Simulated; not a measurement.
Starting geometry of a relaxation: GeH(OH)3, start shape: tetrahedral; pre-relaxed with PBE0/def2-TZVP. The geometry shown is the pre-relaxed one.

```xyz
8

Ge    -0.1748     0.0000     0.4087
H     -0.2383     0.0000     1.9331
O      1.4548     0.0000    -0.2916
H      2.1638     0.0000     0.3539
O     -0.9750     1.4563    -0.1776
H     -0.6277     1.7480    -1.0244
O     -0.9750    -1.4563    -0.1776
H     -0.6277    -1.7480    -1.0244
```
Charge 0, spin multiplicity 1.

Problem. Describe the outcome of relaxing it with frozen-core MP2/def2-TZVP, restricted.

Solution. After 9 energy evaluations the energy has fallen by 0.06 kcal/mol and the intended bonds are there, in a shape that is tetrahedral. The end point (Cs): saddle of order 2, 220i, 110i cm⁻¹. The lowest imaginary mode moves mainly H4, H6, H8. The symmetry of the start probably held the run here.
Displaced along the imaginary mode, the structure relaxes by a further 1.47 kcal/mol and now the bonds are those of the previous point, in a shape that is tetrahedral (now against before: another conformation, H–O–Ge–O torsions 0/43/50/70/119/169° against 29/87/120°). The end point (C1): minimum.

Final distances Ge1–H2 1.518 Å, Ge1–O3 1.772 Å, Ge1–O5 1.761 Å, Ge1–O7 1.764 Å; angles at Ge1 103, 105, 111, 111, 113, 114°.

Bonds are judged by distance (1.2 times the sum of covalent radii, 1.32 for bridging hydrogen, 1.5 where pieces are held stiffly; atoms across a flat four-ring of two O, N, S or halogen bridges, and doubly bridged s-block atoms, are not joined).
